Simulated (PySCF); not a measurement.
## Removing an electron from (F3Sn)2NMe

Compound: (F3Sn)2NMe, CH₃F₆NSn₂.
Z-matrix (Å and degrees, PBE0-D3(BJ)/def2-SVP geometry), rows numbered from 1:
```
Sn
F   1  1.9074
F   1  1.9086  2  103.28
F   1  1.9816  2  108.51  3  -116.28
N   1  1.9742  2  123.74  3   148.23
C   5  1.4569  1  129.66  2   -75.27
Sn  5  2.0403  1  107.13  2   109.69
F   7  1.9107  5  118.34  1    70.71
F   7  1.9103  5  118.99  1   -72.44
F   7  1.9294  5   96.98  1   179.19
H   6  1.1020  5  112.42  1   -63.26
H   6  1.0998  5  108.05  1   178.13
H   6  1.1015  5  111.87  1    59.84
```

Level: CAM-B3LYP/def2-SVPD (PySCF). Frontier orbitals with their largest atomic shares (Löwdin; up to four atoms above 4 %):

| orbital | ε (eV) | main atoms |
| --- | --- | --- |
| HOMO−3 | -13.06 | F10 76 %, F8 10 %, F9 6 % |
| HOMO−2 | -13.05 | F10 66 %, F9 18 %, F8 14 % |
| HOMO−1 | -11.96 | N5 31 %, C6 18 %, H12 9 %, Sn1 7 % |
| HOMO | -10.34 | ? |
| LUMO | -3.15 | Sn1 34 %, N5 14 %, F3 13 %, F2 13 % |
| LUMO+1 | -1.43 | Sn7 29 %, N5 16 %, F9 12 %, F8 12 % |
| LUMO+2 | -0.51 | Sn1 40 %, F4 13 %, F3 10 %, F2 10 % |

Task: What vertical ionisation energy does ΔSCF give, and how far is −ε(HOMO) from it?

Result: ΔSCF: 10.82 eV (1044 kJ/mol; threshold wavelength 115 nm); ⟨S²⟩ of the doublet left behind is 0.756, against 0.75 for a pure doublet. −ε(HOMO) is 10.34 eV, 0.48 eV below it. For the exact functional −ε(HOMO) would equal the first vertical ionisation energy; CAM-B3LYP (range-separated hybrid) falls short of its own ΔSCF value by 4 %. Holes in the HOMO−1 and HOMO−2 were tried too where these lie within 1.2 eV of the HOMO; the lowest converged state counts.

Task: On which atoms does the HOMO lie?

Result: N5 (nitrogen bonded to C and 2 Sn) 60 %, C6 (carbon bonded to N and 3 H) 15 %, H11 (hydrogen on carbon) 6 %, Sn1 (tin bonded to 3 F and N) 5 %, so more than half of it is on one atom. The HOMO−1 lies 1.62 eV lower.

Task: And the vertical electron affinity, the fundamental gap, Mulliken's electronegativity and the hardness (with the factor ½)?

Result: EA = 2.41 eV by ΔSCF (−ε(LUMO) = 3.15 eV). IE − EA = 8.41 eV against an orbital gap of 7.19 eV; (IE + EA)/2 = 6.62 eV; (IE − EA)/2 = 4.21 eV. Parr's electrophilicity index (IE + EA)²/[8(IE − EA)] is 2.60 eV.

Task: How many of the 10 lowest singlet excitations (vertical TDDFT, same level) lie below the ionisation energy?

Result: All 10; they run from 3.64 to 7.22 eV.

Task: What kinetic energy would electrons from this vertical process carry with He II light (40.814 eV)?

Result: 40.81 − 10.82 = 29.99 eV.

Task: The lowest singlet excitation (vertical TDDFT, same level) lies at 3.64 eV. How far is it below IE − EA?

Result: IE − EA = 8.41 eV, so by 4.77 eV.

Task: What total energies stand behind the ΔSCF value?

Result: E(N) = -1121.78468 Eh and E(N − 1) = -1121.38715 Eh at the same geometry, 0.39753 Eh apart. With one more electron, E(N + 1) = -1121.87336 Eh.

Geometry: PBE0-D3(BJ)/def2-SVP; no solvent, vibrations or thermal averaging. Atoms past krypton carry effective core potentials; spin–orbit coupling is left out.

Cost: the TDDFT CAM-B3LYP/def2-SVPD run behind this (13 atoms in its input) took 3.8 min (wall time) on one thread of Arm Neoverse V2, with a peak memory of 1.8 GiB. The host was shared, so the time is rough.
